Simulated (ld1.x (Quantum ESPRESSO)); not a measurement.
Ra: one change to a TM potential, before and after

radium (Ra), norm-conserving Troullier–Martins (Kleinman–Bylander form), made with ld1.x (Quantum ESPRESSO) 7.5 (PBE, scalar-relativistic). Core [Xe] 4f14 5d10 6s2, reference 6p6 6d0 7s1 7p1. Waves: 7s (bound): rc 4.20 bohr; 6p (bound): rc 3.45 bohr; 6d (bound, empty): rc 3.50 bohr. Local part: the d channel. Core correction: none.

Occupied shells without a wave of their own: 7p. They enter only through the test configuration that unscreens the potential.

All-electron outer shells of the reference configuration (PBE, scalar-relativistic, ld1.x):

```tsv
shell	level (eV)	outermost node (bohr)	outermost maximum (bohr)
5d	-70.60	0.46	0.88
6s	-36.36	0.86	1.53
6p	-17.92	0.98	1.84
7s	-4.02	1.99	4.00
6d	-2.20	1.22	2.89
7p	-1.61	2.54	5.67
```

Change: fully relativistic.

Cutoffs: the cutoffs (Ry, on a coarse ladder) from which the occupation-weighted sum of valence levels, in a spherical-Bessel basis at the reference potential, stays within 10 and 1 mRy of its value at 400 Ry; they do not see the model core or the augmentation charge, which bear on the density cutoff. Errors are all-electron minus pseudo energies relative to the spin-unpolarised reference configuration.

Task: How do hardness, ghosts and transferability respond?

Result: The potential gets harder (8 Ry and 15 Ry → 10 Ry and 15 Ry); both files keep a bound ghost (s); the errors of the 6 common tests hardly move.

```csv
quantity,base,changed
"cutoff, loose",8 Ry,10 Ry
"cutoff, tight",15 Ry,15 Ry
loose cutoff by channel (10 mRy a level),"s 6 Ry, p 6 Ry","s 6 Ry, p 8 Ry"
bound ghosts,s,s
"tests counted (converged, no solver errors)",6 of 7,6 of 7
"error for 6p6 6d0 7s2 7p0, meV [ΔE -2.34 → -2.30 eV]",-39,-37
"error for 6p6 6d0 7s0 7p0, meV [ΔE 13.25 → 13.27 eV]",-90,-79
"error for 6p6 6d1 7s0 7p0, meV [ΔE 4.74 → 4.78 eV]",-67,-65
"error for 6p6 6d1 7s1 7p0, meV [ΔE -0.36 → -0.32 eV]",-38,-40
"error for 6p6 6d0 7s1.5 7p0, meV [ΔE -0.17 → -0.13 eV]",-52,-48
"error for 6p6 6d0 7s0 7p1, meV [ΔE 6.16 → 6.14 eV]",+6.6,+7.2
s: phases at 4.56 bohr within 0.05 rad from the reference energy up to (Ry; the scan ends near 5),1.3,1.3
```

Base: Tests not counted: 6p6 6d0 7s1 7p0 (solver errors, printed error -2.4 eV). ld1.x printed “convergence not achieved” for 1 of the counted tests; its residual had stalled under 1e-8, short of the target of 1e-14. Changed file: Tests not counted: 6p6 6d0 7s1 7p0 (solver errors, printed error -2.4 eV). ld1.x printed “convergence not achieved” for 1 of the counted tests; its residual had stalled under 1e-8, short of the target of 1e-14. A true bound ghost makes a file unfit for plane-wave use even where its test errors are small: the radial tests pick states by their node count and pass the ghost by. Where a test does run into it, the solver fails or the error is huge.

Of two timed runs behind this, the shorter took 4.2 s of wall time and the longer 4.7 s, on one thread (processor not recorded).
